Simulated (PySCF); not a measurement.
How methods differ on the ionisation energy of Ds⁹¹⁺

Ds⁹¹⁺ [Ar] 3d1 (2D) → Ds⁹²⁺ [Ar] (1S), as a difference of total energies. Computed with PySCF 2.14 in an uncontracted even-tempered set (16 s from 37 bohr⁻², ratio 2.5; 13 p from 48 bohr⁻², ratio 2.5; 7 d from 48 bohr⁻², ratio 2.5; 4 f from 170 bohr⁻², ratio 2.7; 3 g from 250 bohr⁻², ratio 2.7), with the spin-free X2C one-electron Hamiltonian (Gaussian nucleus). Correlated levels: outer shells: [Ne] frozen; virtual orbitals above 40 to 60 times the deepest correlated orbital energy dropped. The calculations carry no spin-orbit coupling.

| method | ionisation energy (eV) |
| --- | --- |
| UHF | 13928.2 |
| LDA | 13926.7 |
| PBE | 13930.4 |
| PBE0 | 13930.3 |
| r2SCAN | 13931.6 |
| PW91 | 13931.9 |
| TPSSh | 13929.9 |
| MP2 (outer shells) | 13928.2 |
| SCS-MP2 (outer shells) | 13928.1 |

A first-order spin-orbit estimate (lowest level to lowest level, LS coupling) adds 285.3 eV.

Breit and QED terms and the two-electron picture change are absent.

First order in ζ underestimates the shift of j = l − 1/2 levels at high Z.

For comparison: 14200 ± 300 eV (theoretical estimate listed by NIST; NIST Atomic Spectra Database, ionization energies).
